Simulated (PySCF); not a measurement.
def2 core potentials replace the inner electrons of Sn.

B3LYP has the VWN-RPA correlation part, as in Gaussian. Excitations are Tamm–Dancoff values on a coarser integration grid. The basis has no diffuse functions, so Rydberg states are missing or too high.

Cartesian coordinates (Å):
```xyz
38

Sn     1.1202     1.2633     1.2595
Sn     1.1234    -1.1040    -1.1679
Sn    -1.3684     1.1929    -1.0428
Sn    -1.1768    -1.2335     1.3203
O      2.1422     0.1224     0.0103
O     -0.1652     2.2497     0.1167
O      0.0000     0.0142     2.3141
O     -2.2954    -0.0653     0.1751
O      0.0211    -2.1892     0.0719
O     -0.1627     0.0512    -2.1259
C      2.2242     2.6015     2.5008
C      3.6592     2.1981     2.6833
F      4.3349     2.2516     1.5335
F      4.2825     2.9985     3.5520
F      3.7559     0.9476     3.1528
H      1.7203     2.6135     3.4769
H      2.1688     3.6041     2.0559
C      2.4240    -2.3314    -2.3298
C      2.2819    -2.1279    -3.8107
F      2.5361    -0.8614    -4.1561
F      3.1295    -2.9047    -4.4905
F      1.0471    -2.4224    -4.2288
H      2.2023    -3.3764    -2.0741
H      3.4509    -2.0949    -2.0197
C     -2.7305     2.2663    -2.2851
C     -3.0349     3.6468    -1.7784
F     -1.9555     4.4312    -1.8098
F     -3.9812     4.2373    -2.5125
F     -3.4748     3.6134    -0.5134
H     -3.6566     1.6761    -2.3184
H     -2.3039     2.3217    -3.2955
C     -2.3599    -2.4112     2.6490
C     -2.3958    -3.8686     2.2897
F     -1.1839    -4.4238     2.3703
F     -3.2029    -4.5505     3.1071
F     -2.8444    -4.0516     1.0423
H     -3.3778    -1.9991     2.6165
H     -1.9537    -2.2855     3.6617
```
Charge 0, multiplicity 1.

Q: Estimate the S1 excitation (TDA), LUMO, total energy, HOMO–LUMO gap, HOMO, brightest of the four lowest singlets (TDA) and dipole moment that B3LYP-D3(BJ)/def2-SVP // PBE0-D3(BJ)/def2-SVP run with PySCF 2.14.0 returns for this input.

A: 
S1 excitation (TDA): 4.75 eV
LUMO: -2.40 eV
total energy: -2815.4154 Ha
HOMO–LUMO gap: 5.75 eV
HOMO: -8.15 eV
brightest of the four lowest singlets (TDA): 5.15 eV
dipole moment: 1.69 D
